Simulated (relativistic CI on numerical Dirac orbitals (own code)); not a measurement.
## Sensitivity of the levels of Po¹⁴⁺ to α

Computed by Dirac-Coulomb-Breit CI, orbitals from a KLI potential per configuration, derivatives by finite differences, unscaled Slater integrals, QED left out (own radial code, finite nucleus).

Configurations in the expansion (outside the closed core [Kr] 4d10 4f14 5s2): 5p⁶5d², 5p⁶5d5f, 5p⁵5d³, 5p⁶5d6s, 5p⁶5f², 5p⁶5d6p, 5p⁶6s². Double excitations out of closed p, d and f shells are left out; levels of such configurations are missing from the list, as are those of other unlisted configurations, and high levels can miss mixing partners.

With x = (α/α₀)² − 1 an excitation energy changes as ω = ω₀ + qx; K = 2q/ω₀ is the relative enhancement. Terms are leading LS components, so labels can repeat.

Lowest level 5p⁶5d² ³F2.

| Level | ω₀ (cm⁻¹) | q (cm⁻¹) | K |
| --- | --- | --- | --- |
| 5p⁶5d² ³P0 | 28403 | 3879 | 0.273 |
| 5p⁶5d² ³F3 | 34984 | 37700 | 2.16 |
| 5p⁶5d² ³P2 | 49926 | 36740 | 1.47 |
| 5p⁶5d² ³F4 | 52779 | 43170 | 1.64 |
| 5p⁶5d² ³P1 | 54317 | 37770 | 1.39 |
| 5p⁶5d² ¹G4 | 84632 | 70880 | 1.67 |
| 5p⁶5d² ³P2 | 91785 | 75960 | 1.66 |
| 5p⁶5d² ¹S0 | 127413 | 71530 | 1.12 |
| 5p⁶5d6s ³D1 | 522906 | -152900 | -0.585 |
| 5p⁶5d6s ³D2 | 526543 | -151100 | -0.574 |
| 5p⁶5d6s ³D3 | 562994 | -113800 | -0.404 |
| 5p⁵5d³ ⁵F°2 | 569045 | 28870 | 0.101 |
| 5p⁶5d6s ¹D2 | 570608 | -110400 | -0.387 |

At this charge energies of transitions that change n are usually good to better than 1 %, and those within a shell (Δn = 0) to a few per cent. Terms inside the open d or f shell come out too wide with unscaled integrals, by 10 to 20 % near the neutral atom and by less at high charge. Levels and lines within the n = 5 or 6 shells can be off by up to 10 % or somewhat more, and those that change n by about 2 %, since core polarisation is missing.
